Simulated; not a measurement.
Reactions of C4H12BClSi (`C[Si](C)(C)CBCl`).

Program: an electronic-structure code. Geometries: PBE0-D4/def2-TZVP. ΔE: electronic, gas phase. CBS: MP2 limit from def2 TZ/QZ plus the TZ coupled-cluster correction, frozen cores. This one scheme is used for every species, atoms too. DFT in def2-TZVPP. No spin–orbit coupling; open shells (•) take unrestricted orbitals. Spin–orbit coupling would lower the free atoms: a little for B, C, Cl, Si. Scalar relativity is left out up to krypton. Each species was taken in one conformer, which may not be the lowest.

```tsv
reaction	MP2/CBS(def2) (kJ/mol)	HF/CBS(def2) (kJ/mol)	ωB97M-V (kJ/mol)	PBE-D4 (kJ/mol)	CCSD(T)/CBS(def2) (kJ/mol)
`C[Si](C)(C)CBCl` + `O[SiH2][SiH3]` → `[SiH3][SiH2]OBCl` + `C[Si](C)(C)C`	-108	-133	-113	-106	-111
`C[Si](C)(C)CBCl` + `NC=O` → `C[Si](C)(C)N` + `O=CCBCl`	23	4	24	38	18
`C[Si](C)(C)CBCl` + `OCS` → `SCOBCl` + `C[Si](C)(C)C`	-114	-134	-118	-114	-116
`C[Si](C)(C)CBCl` + CH₃SH → `CSBCl` + `C[Si](C)(C)C`	-61	-57	-57	-65	-59
`C[Si](C)(C)CBCl` + H–F → `FCBCl` + `C[SiH](C)C`	150	88	122	121	134
`C[Si](C)(C)CBCl` + `C1C[SiH2]1` → `ClBC1C[SiH2]1` + `C[Si](C)(C)C`	-34	-25	-28	-31	-31
`C[Si](C)(C)CBCl` + `C[Si](C)(F)F` → `C[Si](C)(C)C[Si](C)(F)F` + `CBCl`	11	7	8	9	9
`C[Si](C)(C)CBCl` → B• + 4 C• + Cl• + 12 H• + Si•	7332	5602	7298	7361	7257
`C[Si](C)(C)CBCl` + `[F][Zn][Cl]` → `C[Si](C)(C)Cl` + `[F][Zn][CH2]BCl`	-3	19	-2	-9	4
`C[Si](C)(C)CBCl` + HCl → `ClBCCl` + `C[SiH](C)C`	104	78	98	94	99
```

Largest T1 diagnostic: 0.016, for `[F][Zn][Cl]`.

Wall times of runs on species here (2 to 23 atoms): PBE-D4/def2-TZVPP single point (24 runs), 0.2 to 7.5 s each on 2 to 8 threads, plus one NVIDIA H100 GPU for 3 of the runs; PBE0-D4/def2-TZVP vibrational analysis (17 runs), 1.2 s to 4.7 min each on 2 to 8 threads. They ran on various AMD EPYC, Arm Neoverse and Intel Xeon processors (where recorded). Some hosts and some GPUs were shared with other jobs. The program was a development build.
